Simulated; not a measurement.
CKO₂ (charge +1), singlet: a pair in one relaxed arrangement.

The input file, in.yaml:

```yaml
crystal:
  periodic: [false, false, false]
  atoms:
    - {symbol: K, position_ang: [-0.084851, -0.104752, -2.887739]}
    - {symbol: O, position_ang: [-0.005763, -0.007177, -0.196586]}
    - {symbol: C, position_ang: [0.028526, 0.035202, 0.970580]}
    - {symbol: O, position_ang: [0.062088, 0.076728, 2.113745]}
basis:
  gaussian: {orbitals: "def2-TZVPPD.json"}
total_charge: 1
hamiltonian: {xc: pbe0, dispersion: d4}
output: {orbitals: {seedname: orbitals}}
```

The basis file named in the input lies beside it (Basis Set Exchange, JSON).

Run by:

```bash
dft run in.yaml --threads 2 --pin off --events-out ev --progress --plain --max-ram 5222MiB
```

What the program printed:

```
Functional definition: PBE0
  name "PBE0"
  cite "Adamo & Barone, J. Chem. Phys. 110, 6158 (1999) doi:10.1063/1.478522"
  cite "Perdew, Burke & Ernzerhof, Phys. Rev. Lett. 77, 3865 (1996) doi:10.1103/PhysRevLett.77.3865"
  parent pbe
  parameter a = 0.25
  parameter kappa = 0.804
  parameter beta = 0.06672455060314922
  exchange = (1 - a)*pbe_x(kappa = kappa, mu = beta*pi^2/3) + a*exact_x
  correlation = pbe_c(beta = beta)
917 factors; their error is unknown
mean field evaluation 1: about -21433.2622 eV, gradient 8.6e1 eV
mean field evaluation 2: about -21424.0421 eV, gradient 1.1e2 eV
mean field evaluation 4: about -21444.0440 eV, gradient 3.9e0 eV
mean field evaluation 8: about -21444.0713 eV, gradient 1.9e-1 eV
mean field evaluation 16: about -21444.1806 eV, gradient 3.5e-5 eV
mean field -21444.18055893 eV, -788.0591001530 hartree, gradient 3.5e-5 eV, S^2 0.000000; 0 other end points of the search recorded, 0 dependent functions left out
reference -21444.18059716 eV, -788.0591015581 hartree; 20, 20 occupied and 133, 133 virtual orbitals, 917 factors
Total energy: -21444.22244681 eV, -788.0606395041 hartree
```

The lines “mean field evaluation” count trial sets of orbitals through the whole run, from several starts and some on an approximate energy, so they need not fall steadily or lie above the final value.

The run took about 2.6 s on 2 CPU threads of an Arm Neoverse V1 (shared host).
